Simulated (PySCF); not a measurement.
Method: PBE-D3(BJ)/def2-TZVP // PBE0-D3(BJ)/def2-TZVP (PySCF 2.14.0). All species are isolated molecules in the gas phase. One relaxed conformer stands for a flexible species; it need not be the lowest. Delta-SCF ions had no search for a lower state. 

Reference species (SMILES): `C1(=[SiH2])[SiH2][SiH2]1` (neutral, multiplicity 1).

- HOMO: -5.70 eV
- vertical ionisation energy (Delta-SCF): 8.38 eV
- HOMO–LUMO gap: 2.82 eV

Changed species: `[SiH2]=C[SiH]=[SiH2]` (Si–C–Si–Si torsion 48°).

Problem. Predict the effect on the HOMO, vertical ionisation energy (Delta-SCF) and HOMO–LUMO gap.

Solution. the HOMO rises by 0.93 eV, to -4.77 eV; the vertical ionisation energy (Delta-SCF) drops by 1.20 eV, to 7.18 eV; the HOMO–LUMO gap falls by 1.07 eV, to 1.75 eV.
